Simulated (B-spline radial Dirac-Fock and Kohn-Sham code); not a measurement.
## Successive ionisation energies of californium: Dirac-Fock against NIST

These are calculated numbers from a radial atomic solver; the model is Dirac-Fock energy differences between relaxed states, corrected for Breit and QED terms. Each value is the difference of the configuration-average energies of two neighbouring ions in their tabulated ground configurations. The model has no electron correlation. NIST's values refer to the lowest levels; many for high charge states are themselves semi-empirical or theoretical. Where a p, d or f shell is open in either ion the computed value averages over both j values and all terms, while the table refers to the lowest levels; that difference holds spin-orbit splitting (largest in heavy or highly charged ions), term energies where several electrons share open shells, and correlation, and it can reach 10 % or more.

| ion | configuration | computed (eV) | NIST (eV) | kind | NIST − computed (eV) |
| --- | --- | --- | --- | --- | --- |
| Cf³⁴⁺ | [Kr] 4d10 4f14 5s2 5p2 | 1189.1 | 1250 ± 60 | theoretical | +60.92 |
| Cf³⁵⁺ | [Kr] 4d10 4f14 5s2 5p1 | 1227.7 | 1300 ± 60 | theoretical | +72.33 |
| Cf³⁶⁺ | [Kr] 4d10 4f14 5s2 | 1415.1 | 1420 ± 70 | theoretical | +4.88 |
| Cf³⁷⁺ | [Kr] 4d10 4f14 5s1 | 1459.0 | 1470 ± 70 | theoretical | +10.97 |
| Cf³⁸⁺ | [Kr] 4d10 4f14 | 1751.3 | 1620 ± 80 | theoretical | -131.30 |
| Cf³⁹⁺ | [Kr] 4d10 4f13 | 1823.5 | 1700 ± 90 | theoretical | -123.55 |
| Cf⁴⁰⁺ | [Kr] 4d10 4f12 | 1896.8 | 1790 ± 90 | theoretical | -106.85 |
| Cf⁴¹⁺ | [Kr] 4d10 4f11 | 1971.2 | 1880 ± 100 | theoretical | -91.21 |
| Cf⁴²⁺ | [Kr] 4d10 4f10 | 2046.6 | 1960 ± 100 | theoretical | -86.62 |
| Cf⁴³⁺ | [Kr] 4d10 4f9 | 2123.1 | 2050 ± 100 | theoretical | -73.07 |
| Cf⁴⁴⁺ | [Kr] 4d10 4f8 | 2200.6 | 2130 ± 110 | theoretical | -70.56 |
| Cf⁴⁵⁺ | [Kr] 4d10 4f7 | 2279.1 | 2220 ± 110 | theoretical | -59.09 |
| Cf⁴⁶⁺ | [Kr] 4d10 4f6 | 2358.6 | 2320 ± 120 | theoretical | -38.65 |

Problem. Where in this range is the largest relative jump, and why?

Solution. From Cf³⁷⁺ (1459.0 eV) to Cf³⁸⁺ (1751.3 eV), a factor of 1.20. The configuration goes from [Kr] 4d10 4f14 5s1 to [Kr] 4d10 4f14, so the next electron comes out of a deeper subshell.
